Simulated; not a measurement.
Reactions of CH6FNSi, SMILES `FCN[SiH3]`.

Isolated molecules relaxed with PBE0-D4/def2-TZVP; ΔE leaves out vibrations. CBS: MP2 limit from def2 TZ/QZ plus the TZ coupled-cluster correction, frozen cores. This one scheme is used for every species. Open shells (•) are unrestricted, without spin–orbit coupling. For Mg outer-core shells are correlated without core-valence functions, which leaves a few kJ/mol of doubt a bond. Each species was taken in one conformer, which may not be the lowest.

**Question.** Order these by ΔE at CCSD(T)/CBS, lowest first. (Estimate.)
A. `FCN[SiH3]` + `[OH][Mg][F]` → `[F][Mg][O][SiH3]` + `NCF`
B. `FCN[SiH3]` → `[CH2]F`• + `[NH][SiH3]`•
C. `FCN[SiH3]` + `O=CO` → `O=COCF` + `N[SiH3]`
D. `FCN[SiH3]` → `NC[SiH2]F`
E. `FCN[SiH3]` + H₂O → `OCN[SiH3]` + H–F
F. `FCN[SiH3]` → `[CH]F` + `N[SiH3]`

**Answer.** D (-1.30 eV), A (-0.85 eV), E (+0.11 eV), C (+0.23 eV), F (+3.80 eV), B (+4.58 eV).

Largest T1 diagnostic: 0.018, for `[CH]F`.

Wall-clock times of runs on species here: PBE0-D4/def2-TZVP vibrational analysis (13 runs), 0.8 s to 2.7 min each. They ran on 2 to 4 threads of various AMD EPYC and Arm Neoverse processors (where recorded). Some shared hosts; development build.
